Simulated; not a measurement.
Exchange energies: the exact (Fock) value of the Kohn-Sham orbitals and density-functional approximations, as 100 (|E| - |E exact|)/|E exact|, negative where the magnitude is too small. Species: Zr4+ [Kr]; Mg [Ne] 3s2. Method: non-relativistic Kohn-Sham, r2SCAN, spin-polarised, spherical densities, point nucleus; meta-GGA in the generalised Kohn-Sham scheme; computed with a radial shooting solver on a logarithmic mesh with Libxc functionals. Every spin shell is full or empty, so the densities are truly spherical. Functionals are evaluated on that one density, not self-consistently.

| functional | Zr4+ | Mg |
|---|---|---|
| exact (hartree) | -109.473 | -15.9752 |
| LDA | -5.40 | -8.56 |
| B88 | 0.00 | +0.12 |
| PBEsol | -2.51 | -3.62 |
| revPBE | -0.30 | +0.09 |
| RPBE | -0.23 | +0.27 |
| PW86 | -0.09 | +0.78 |
| AM05 | -4.98 | -7.36 |
| B86b | -0.01 | +0.25 |
| EV93 | -0.15 | +1.89 |
| APBE | +0.33 | +0.81 |
| SCAN | +0.22 | +0.34 |
| Tao-Mo | -0.75 | +0.16 |
| TASK | -2.36 | -2.91 |
| MVS | +0.03 | -0.10 |

Of two timed runs behind this, the shorter needed 0.12 s of wall time and the longer 0.15 s, on one thread (processor not recorded).
